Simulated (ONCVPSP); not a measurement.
**Transferability test, ONCV potential for Sb**

```json
{"Element": "antimony (Sb)", "Generator": "ONCVPSP 4.0.1", "Type": "optimised norm-conserving Vanderbilt (ONCV)", "Functional": "PBE", "Relativity": "scalar-relativistic", "Frozen core": "[Kr]", "Valence charge": "15", "Reference configuration": "4d10 5s2 5p2.5 (charge +0.5)", "Partial waves": "5s: rc 2.05 bohr, ncon 3, nbas 6, qcut 2.7 1/bohr, 3 projectors, debl 2.6 Ha; 5p: rc 2.35 bohr, ncon 4, nbas 7, qcut 3.6 1/bohr, 2 projectors, debl 2.7 Ha; 4d: rc 1.00 bohr, ncon 4, nbas 7, qcut 10 1/bohr, 2 projectors, debl 3.8 Ha", "Local potential": "polynomial inside 0.90 bohr (lpopt 5, dvloc0 -1 Ha)", "Core correction": "Teter function fitted to the true core (icmod 2), fcfact 0.15"}
```

Energies are relative to the spin-unpolarised reference configuration 4d10 5s2 5p2.5; without spin polarisation the order of configurations can differ from experiment.

| valence configuration | charge | ΔE all-electron (eV) | error AE − PS (meV) |
| --- | --- | --- | --- |
| 4d10 5s2 5p3 | 0 | -3.262 | +0.7 |
| 4d10 5s2 5p2 | +1 | 5.055 | -1.4 |
| 4d10 5s2 5p1 | +2 | 21.024 | -6.3 |
| 4d9 5s2 5p3 | +1 | 37.473 | -214 |

Levels in the configuration 4d10 5s2 5p3:

```
level  all-electron (eV)  pseudo (eV)
   4d            -33.508      -33.530
   5s            -12.831      -12.830
   5p             -4.828       -4.828
```

Note: ghosts flagged at negative energy: s at -154.1 eV, p at -95.1 eV; no localised positive-energy state flagged. A true bound ghost makes a file unfit for plane-wave use.

Timing: the ONCVPSP run behind this took 3.3 s on one thread (processor not recorded).
